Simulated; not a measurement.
The gradient vanishes at this geometry of HfH3.

```xyz
4

Hf     0.0001     0.0000     0.0000
H      1.8625     0.0000     0.0000
H     -0.9312     1.6128     0.0000
H     -0.9312    -1.6128     0.0000
```
Charge 0, spin multiplicity 2.

Task: A frequency calculation with r2SCAN/def2-TZVP with def2 ECPs, unrestricted follows. What does it show?

Result: First-order saddle, 127i cm⁻¹. Vibrational wavenumbers (cm⁻¹): 127i, 683, 684, 1662, 1662, 1705. The lowest imaginary mode moves mainly H2, H3, H4. Stepping along it and relaxing lowers the energy by 0.19 kJ/mol: the bonds are kept, in a shape that is slightly pyramidal (Hf just out of the plane of the three H atoms), and the point group is then C3v (minimum). At the final point <S²> = 0.75. Spin–orbit coupling is left out, which matters for heavy atoms. The multiplicity was held at 2; other spin states were not compared, and one may lie lower.
